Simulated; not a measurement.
Kinetic energies: the exact non-interacting value of the Kohn-Sham orbitals and orbital-free approximations, as 100 (|E| - |E exact|)/|E exact|, negative where the magnitude is too small. Species: Ac3+ [Rn]; Mn2+ [Ar] 3d5; Os66+ [Ne]; Si3+ [Ne] 3s1. All-electron calculation, non-relativistic Kohn-Sham, LDA (Slater exchange, Perdew-Wang correlation), spin-polarised, spherical densities, point nucleus. Program: a radial shooting solver on a logarithmic mesh with Libxc functionals. Every spin shell is full or empty, so the densities are truly spherical. Functionals are evaluated on that one density, not self-consistently.

functional          Ac3+     Mn2+    Os66+     Si3+
exact (hartree)  23708.4  1146.37  10891.0  285.451
Thomas-Fermi       -4.45    -6.63    -5.86    -7.56
von Weizsacker    -65.87   -47.33   -45.03   -36.29
TF + vW           +29.69   +46.05   +49.11   +56.16
TF + vW/9          -0.65    -0.78    +0.24    -0.48
TF + vW/5          +2.38    +3.91    +5.13    +5.19
APBEK              +0.06    +0.07    +0.94    +0.30
revAPBEK           +0.19    +0.35    +1.24    +0.69
Perdew 92          -0.65    -0.76    +0.26    -0.46
Thakkar            -0.80    -0.40    +0.50    +0.01
Pearson            -0.79    -1.34    -0.66    -1.72
LKT               +15.28   +25.41   +28.31   +32.61
PG1               +11.90   +20.27   +23.19   +26.58
DePristo-Kress     -0.19    -0.10    +0.91    +0.09

Cost: 4 timed runs behind this took 0.08 to 0.25 s of wall time each, on one thread (processor not recorded).
